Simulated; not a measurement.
Reaction (cleavage of the Si–Al bond): `[CH3][AlH][SiH](C)S` + HCl → `C[SiH](S)Cl` + `[CH3][AlH2]`

Calculated with an electronic-structure code (gas phase, PBE0-D4/def2-TZVP geometries, no zero-point term in ΔE). CCSD(T)/CBS is the MP2 limit (def2-TZVPP, def2-QZVPP) plus CCSD(T) − MP2 in def2-TZVPP, frozen cores. This one scheme is used for every species. DFT in def2-TZVPP. B3LYP here is the variant with VWN-RPA as its local correlation; programs differ in this. One conformer a species, not always the lowest.

(1) Is it downhill or uphill in electronic energy at CCSD(T)/CBS, and by how much? (An estimate is asked.)

(2) What do these levels give: B3LYP-D4, B2PLYP, PBE, r2SCAN, MP2/def2-TZVPP, SCS-MP2/def2-QZVPP? (Estimate.)

Largest T1 diagnostic among the species: 0.011.

## Answers

(1) The calculation gave: Downhill: ΔE = -104.1 kJ/mol.

(2) The program gave: B3LYP-D4 -105.1, B2PLYP -109.3, PBE -91.9, r2SCAN -106.5, MP2/def2-TZVPP -111.6, SCS-MP2/def2-QZVPP -113.7 kJ/mol.

From PBE to PBE0 (25 % exact exchange), in def2-TZVPP and without D4, ΔE moves by −5.3 kJ/mol. In def2-TZVPP, CCSD(T) changes the Hartree–Fock value by +21.2 kJ/mol (the triples alone add +2.0 kJ/mol) and MP2 changes it by +9.9 kJ/mol.

Wall-clock times of runs on species here (2 to 14 atoms): PBE0-D4/def2-TZVPP single point (4 runs), 0.2 to 4.5 s each on 2 to 4 threads; CCSD(T)/def2-QZVPP single point (2 runs), 0.95 s to 6.2 min each on 2 threads. The processor was Arm Neoverse V2 (where recorded). Some hosts were shared with other jobs. The program was a development build.
